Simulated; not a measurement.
An input meant for InCNCl2⁺, that is InCl2(CN) with one electron fewer (charge 1, doublet).

```yaml
crystal:
  periodic: [false, false, false]
  atoms:
    - {symbol: In, position_ang: [0.298501, 0.518153, 0.004714]}
    - {symbol: Cl, position_ang: [2.613162, 0.549147, 0.056595]}
    - {symbol: Cl, position_ang: [-0.828891, 2.540452, -0.017159]}
    - {symbol: C, position_ang: [-0.752133, -1.300927, -0.018889]}
    - {symbol: N, position_ang: [-1.330649, -2.306824, -0.025262]}
basis:
  gaussian: {orbitals: ANO-RCC-VTZP}
total_charge: 1
magnetization: {spin_polarized: true, initial_magnetization: 1}
hamiltonian: {xc: {name: B97}}
smearing: {width: 0.1}
```

```sh
$ dft run in.yaml --threads 4 --pin off --events-out ev --progress --plain --max-ram 3916MiB
```

Output, abridged:

```
Error: YAML parse error: error: line 14 column 1: unknown field `smearing`, expected one of crystal, accuracy, basis, kpoints, hamiltonian, magnetization, projection, total_charge, correlation, batch, efield, external_charges, scf, relax, neb, saddle, md, ramp, phonons, dielectric, real_time, elastic, magnetic_configurations, gw, evaluate, workflow, output, checkpoint, execution
12 | magnetization: {spin_polarized: true, initial_magnetization: 1}
13 | hamiltonian: {xc: {name: B97}}
14 | smearing: {width: 0.1}
```

In this input the input holds a key that doesn't belong there. The program refused the input.

Timing: the calculation behind this (5 atoms in its input) lasted 0.05 s of wall time on 4 threads of Arm Neoverse V2. The host was shared, and the program was a development build.
